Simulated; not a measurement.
Trial structure: HfFCl3, start shape: seesaw, trans Cl/F.

```xyz
5

Hf    -0.2934    -0.5082     0.0953
F     -0.2934    -0.5082     2.5528
Cl    -0.2934    -0.5082    -2.8388
Cl     2.6407    -0.5082     0.0953
Cl    -1.7605     2.0328     0.0953
```
Charge 0, spin multiplicity 1.

The numbers are results of PBE0/def2-TZVP with def2 ECPs, restricted as run, not measurements.

After 11 energy evaluations the energy has fallen by 824.0 kJ/mol and the intended bonds are there, in a shape that is tetrahedral. The end point (C3v): minimum.

Final distances Hf1–F2 1.881 Å, Hf1–Cl3 2.326 Å, Hf1–Cl4 2.326 Å, Hf1–Cl5 2.326 Å; angles at Hf1 109, 109, 109, 110, 110, 110°.

Spin–orbit coupling is left out, which matters for heavy atoms. Bonds are judged by distance (1.2 times the sum of covalent radii, 1.32 for bridging hydrogen, 1.5 where pieces are held stiffly; atoms across a flat four-ring of two O, N, S or halogen bridges, and doubly bridged s-block atoms, are not joined).

The first relaxation and Hessian took around 2.9 core-minutes (rough).
